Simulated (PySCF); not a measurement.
[Cr(CNH)6]3+: Cr(III) (d3), charge +3. The structure is a PBE0-D3(BJ)/def2-SVP, IEF-PCM water geometry optimised for multiplicity 4; coordination octahedral, point group Oh, metal–donor distances 2.06 Å.

Method (PySCF 2.14, density fitting): CASSCF(3,5) with orbitals averaged over all microstates of the shell, strongly contracted NEVPT2 on the averaged canonical orbitals; basis x2c-TZVPall on the metal, x2c-SVPall elsewhere; spin-free X2C; IEF-PCM water; spin-orbit coupling by state interaction with the mean-field operator over all roots.

CASSCF energies above the lowest CASSCF root:

```
state  CASSCF / cm⁻¹
 4A2g              0
  2Eg          18211
 2T1g          19063
 4T2g          25070
 2T2g          27962
 4T1g          34558
 2A1g          39611
 2T2g          41831
 2T1g          43054
  2Eg          45250
 2T1g          49036
 4T1g          54676
 2T2g          56295
 2A2g          58363
 2T1g          66962
 2T2g          68734
  2Eg          70400
 2T1g          75975
 2T2g          94367
  2Eg          99180
```

Task: How does dynamic correlation (SC-NEVPT2) move these states?

Result: 
```
state  NEVPT2 / cm⁻¹  shift / cm⁻¹
 4A2g              0             0
  2Eg          16125         -2087
 2T1g          16885         -2178
 4T2g          30418         +5348
 2T2g          25040         -2923
 4T1g          38596         +4038
 2A1g          43268         +3657
 2T2g          45453         +3622
 2T1g          46364         +3310
  2Eg          47737         +2487
 2T1g          51575         +2538
 4T1g          62959         +8283
 2T2g          55909          -386
 2A2g          58057          -306
 2T1g          75388         +8426
 2T2g          75622         +6888
  2Eg          69187         -1212
 2T1g          81386         +5410
 2T2g          95302          +934
  2Eg         107416         +8237
```

NEVPT2 lifts 4T2g from 25070 to 30418 cm⁻¹; on the d shell alone it tends to overshoot states that fill the eg-type orbitals. An active orbital has only 0.72 squared overlap with the free ion's shell, so the metal shell alone is a small active space here. NEVPT2 on the d shell alone tends to put d–d bands too high for such charged or covalently bound ions.

Timing: the PySCF run behind this (19 atoms in its input) took 50 s on one thread of Arm Neoverse V1, with a peak memory of 0.93 GiB. The host was shared with other jobs.
